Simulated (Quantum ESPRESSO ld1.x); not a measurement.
Results of a calculation; reference values are marked as such.
Species: Ra34+. Configuration: [Kr] 4d10 4f8 (the NIST ground configuration). Level of theory: Dirac Kohn-Sham, revPBE, spin-unpolarised, spherical densities, point nucleus; open shells are shared between the two j in proportion to 2j + 1 (ld1.x of Quantum ESPRESSO 7.5).

Unscreened Slater integrals over Kohn-Sham orbitals (cm^-1). Large and small components are both included.

| integral | value |
|---|---|
| F0(4f7/2,4f7/2) | 574530 |
| F2(4f7/2,4f7/2) | 303580 |
| F4(4f7/2,4f7/2) | 197900 |
| F6(4f7/2,4f7/2) | 144720 |
| F0(4f7/2,4f5/2) | 577760 |
| F2(4f7/2,4f5/2) | 304790 |
| F4(4f7/2,4f5/2) | 198570 |
| G2(4f7/2,4f5/2) | 302060 |
| G4(4f7/2,4f5/2) | 196870 |
| G6(4f7/2,4f5/2) | 143960 |
| F0(4f7/2,4d5/2) | 552660 |
| F2(4f7/2,4d5/2) | 276040 |
| F4(4f7/2,4d5/2) | 179360 |
| G1(4f7/2,4d5/2) | 290340 |
| G3(4f7/2,4d5/2) | 197780 |
| G5(4f7/2,4d5/2) | 144550 |
| F0(4f7/2,4d3/2) | 560010 |
| F2(4f7/2,4d3/2) | 280940 |
| G3(4f7/2,4d3/2) | 202840 |
| G5(4f7/2,4d3/2) | 147830 |
| F0(4f7/2,4p3/2) | 553490 |
| F2(4f7/2,4p3/2) | 279140 |
| G2(4f7/2,4p3/2) | 224200 |
| G4(4f7/2,4p3/2) | 163440 |
| F0(4f5/2,4f5/2) | 581060 |
| F2(4f5/2,4f5/2) | 306100 |
| F4(4f5/2,4f5/2) | 199330 |
| F0(4f5/2,4d5/2) | 555440 |
| F2(4f5/2,4d5/2) | 276110 |
| F4(4f5/2,4d5/2) | 178980 |
| G1(4f5/2,4d5/2) | 287710 |
| G3(4f5/2,4d5/2) | 196090 |
| G5(4f5/2,4d5/2) | 143330 |
| F0(4f5/2,4d3/2) | 562930 |
| F2(4f5/2,4d3/2) | 281160 |
| G1(4f5/2,4d3/2) | 300020 |
| G3(4f5/2,4d3/2) | 203160 |
| F0(4f5/2,4p3/2) | 556230 |
| F2(4f5/2,4p3/2) | 279140 |
| G2(4f5/2,4p3/2) | 222360 |
| G4(4f5/2,4p3/2) | 162230 |
| F0(4d5/2,4d5/2) | 541520 |
| F2(4d5/2,4d5/2) | 276350 |
| F4(4d5/2,4d5/2) | 187440 |
| F0(4d5/2,4d3/2) | 548080 |
| F2(4d5/2,4d3/2) | 278960 |
| G2(4d5/2,4d3/2) | 277110 |
| G4(4d5/2,4d3/2) | 188010 |
| F0(4d5/2,4p3/2) | 541930 |
| F2(4d5/2,4p3/2) | 277950 |
| G1(4d5/2,4p3/2) | 345630 |
| G3(4d5/2,4p3/2) | 220830 |
| F0(4d3/2,4d3/2) | 554990 |
| F2(4d3/2,4d3/2) | 282160 |
| F0(4d3/2,4p3/2) | 548400 |
| F2(4d3/2,4p3/2) | 280170 |
| G1(4d3/2,4p3/2) | 343860 |
| G3(4d3/2,4p3/2) | 220430 |
| F0(4p3/2,4p3/2) | 543680 |
| F2(4p3/2,4p3/2) | 283140 |

The calculation behind this took 0.83 s of wall time on one thread (processor not recorded).
